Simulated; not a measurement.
Program: an electronic-structure code. Geometries: PBE0-D4/def2-TZVP. ΔE: electronic, gas phase. CCSD(T)/CBS adds triple-zeta CCSD(T) − MP2 to the extrapolated MP2 energy (def2 sets, frozen cores). This one scheme is used for every species. Functionals use def2-TZVPP. B3LYP here is the variant with VWN-RPA as its local correlation; programs differ in this. For Br outer-core shells are correlated without core-valence functions, which leaves a few kJ/mol of doubt a bond. Scalar relativity is left out up to krypton. Each species was taken in one conformer, which may not be the lowest.

Consider the cleavage of the Si–B bond: `CB[SiH2]CC` + HBr → `CC[SiH2]Br` + `BC`.

`CB[SiH2]CC`:

```xyz
16

C    -1.564    1.393   -0.899
B    -1.749    0.358    0.245
Si   -0.242   -0.461    1.313
C     1.463   -0.268    0.533
C     1.604   -1.031   -0.781
H    -2.312    1.308   -1.693
H    -1.777    2.362   -0.416
H    -0.566    1.470   -1.335
H    -2.874    0.094    0.577
H    -0.261    0.194    2.660
H    -0.507   -1.914    1.546
H     2.219   -0.603    1.250
H     1.650    0.800    0.375
H     2.594   -0.896   -1.225
H     1.454   -2.104   -0.634
H     0.868   -0.701   -1.519
```

HBr:

Cartesian coordinates in Å:
```
Br -0.314 0.266 0.579
H 0.314 -0.266 -0.579
```

`CC[SiH2]Br`:

```xyz
11

C     0.882    1.068   -0.504
C    -0.453    0.332   -0.406
Si   -0.365   -1.140    0.735
Br   -2.345   -2.160    0.824
H     0.812    1.927   -1.176
H     1.673    0.418   -0.886
H     1.207    1.442    0.471
H    -1.241    0.999   -0.042
H    -0.778   -0.019   -1.391
H     0.624   -2.138    0.256
H    -0.017   -0.731    2.119
```

`BC`:

Cartesian coordinates in Å:
```
B 0.367 -0.760 -0.247
C -0.345 0.556 0.150
H 0.334 -1.719 0.472
H 1.021 -0.829 -1.249
H -1.199 0.440 0.820
H 0.423 1.095 0.734
H -0.601 1.216 -0.682
```

```csv
level,ΔE (kJ/mol),difference from CCSD(T)/CBS
r2SCAN-D4,-118.6,3.5
PBE0-D4,-114.0,8.1
ωB97X-V,-119.6,2.5
PBE,-109.9,12.2
PBE0,-117.0,5.1
B3LYP,-122.4,-0.3
HF/def2-TZVPP,-141.7,-19.6
MP2/def2-TZVPP,-128.7,-6.6
SCS-MP2/def2-TZVPP,-128.2,-6.1
MP2/def2-QZVPP,-131.9,-9.8
CCSD(T)/CBS,-122.1,0
```

Largest T1 diagnostic among the species: 0.011.

From PBE to PBE0 (25 % exact exchange), in def2-TZVPP and without D4, ΔE moves by −7.1 kJ/mol. In def2-TZVPP, CCSD(T) changes the Hartree–Fock value by +25.1 kJ/mol (the triples alone add +2.3 kJ/mol) and MP2 changes it by +13.0 kJ/mol. The D4 term adds +4.5 kJ/mol with B3LYP and +3.0 kJ/mol with PBE0; it sums over pairs of atoms, weighted by their polarisabilities, and B3LYP, whose exchange is more repulsive, gets the larger term.

CCSD(T)/CBS has its own doubt, a few kJ/mol and more with outer-core shells, so smaller differences from it don't rank the levels.

Wall times of runs on species here (2 to 16 atoms): PBE0-D4/def2-TZVPP single point (4 runs), 0.5 to 3.2 s each on 2 to 4 threads; r2SCAN-D4/def2-TZVPP single point (4 runs), 1.1 to 5.5 s each on 2 to 4 threads; CCSD(T)/def2-QZVPP single point (2 runs), 6.5 s each on 2 threads, plus one NVIDIA H100 GPU for one of the runs; PBE0-D4/def2-TZVP relaxation (4 runs), 2.5 to 28 s each on 2 to 4 threads; PBE0-D4/def2-TZVP vibrational analysis (3 runs), 3.5 s to 1.9 min each on 2 to 4 threads; CCSD(T)/def2-TZVPP single point (4 runs), 0.89 s to 8.6 min each on 2 to 4 threads. They ran on various AMD EPYC and Intel Xeon processors (where recorded). Some hosts and some GPUs were shared, so the times are rough. The program was a development build.
